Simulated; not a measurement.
Problem. Successive ionisation energies (eV) of one element, from differences of total energies of ions in their ground configurations, starting at charge 66: 4858.4, 4944.1, 5030.1, 5116.1, 5774.2, 5870.9, 6138.8, 6233.8, 9680.4, 9875.3, 10071.6, 10269.3, 10468.3, 10668.7, 11213.7, 11425.8, 11639.3, 11854.1, 12444.8, 12627.5, 12810.4, 12993.3. All-electron calculation, Dirac Kohn-Sham, exchange-only PBE, spin-unpolarised, spherical densities, finite nucleus; open shells fill j = l - 1/2 first; Fermi nuclear charge, rms radius 5.9 fm (estimated from 0.836 A^(1/3) + 0.57 fm). Program: a radial shooting solver on a logarithmic mesh with Libxc functionals. Which element is it?

Solution. Nobelium (Z = 102). The first species listed is No66+ in [Kr], the last No87+ in [Ne] 3s2 3p3.

Timing: 23 timed runs behind this took 0.05 to 0.1 s of wall time each (median 0.07 s), on one thread (processor not recorded).
